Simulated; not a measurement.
Reactions of CH6B3F (`BCB(B)F`).

Computed with an electronic-structure code on PBE0-D4/def2-TZVP structures; ΔE is electronic, products minus reactants. CCSD(T)/CBS adds triple-zeta CCSD(T) − MP2 to the extrapolated MP2 energy (def2 sets, frozen cores). This one scheme is used for every species. Functionals use def2-TZVPP. For Br, Se outer-core shells are correlated without core-valence functions, which leaves a few kJ/mol of doubt a bond. Scalar relativity is left out up to krypton. Each species was taken in one conformer, which may not be the lowest. Close contacts that the SMILES don't draw, and that count in the energies: S···B 2.10 Å in `B[Si](C)(F)S`.

```csv
reaction,CCSD(T)/CBS(def2) (eV)
`BCB(B)F` + `CBOC` → `BB(C)OC` + `BB(C)F`,0.49
`BCB(B)F` + `C[SiH](F)S` → `B[Si](C)(F)S` + `BCBF`,-0.09
`BCB(B)F` + `C[Si](O)(O)O` → `BO[Si](C)(O)O` + `BB(C)F`,-1.25
`BCB(B)F` + CH₃OH → `BB(F)OC` + `BC`,?
`BCB(B)F` + CH₃SH → `BSC` + `BCBF`,-1.39
`BCB(B)F` + `CBr` → `BBr` + `BCB(C)F`,?
`BCB(B)F` + `[SiH3][SiH2][SeH]` → `B[Se][SiH2][SiH3]` + `BB(C)F`,-0.79
`BCB(B)F` + CH₄ → `BCB(C)F` + BH₃,?
`BCB(B)F` + `[CH2]1[NH][AlH]1` → `B[N]1[CH2][AlH]1` + `BCBF`,-1.71
`BCB(B)F` + H₂ → `BB(C)F` + BH₃,0.02
```

Q: Fill in the missing values. (Best estimate.)

A: The calculation gave: `BCB(B)F` + CH₃OH → `BB(F)OC` + `BC`: -1.30 eV; `BCB(B)F` + `CBr` → `BBr` + `BCB(C)F`: -1.92 eV; `BCB(B)F` + CH₄ → `BCB(C)F` + BH₃: -0.27 eV.

Largest T1 diagnostic: 0.015, for `[CH2]1[NH][AlH]1`.

Wall-clock times of runs on species here (2 to 13 atoms): PBE0-D4/def2-TZVPP single point (24 runs), 0.05 to 4.7 s each on 2 to 4 threads, plus one NVIDIA H100 GPU for one of the runs; PBE0-D4/def2-TZVP vibrational analysis (20 runs), 0.15 s to 3.6 min each on 2 to 4 threads. They ran on various AMD EPYC, Arm Neoverse and Intel Xeon processors (where recorded). Some hosts and some GPUs were shared, and the program was a development build.
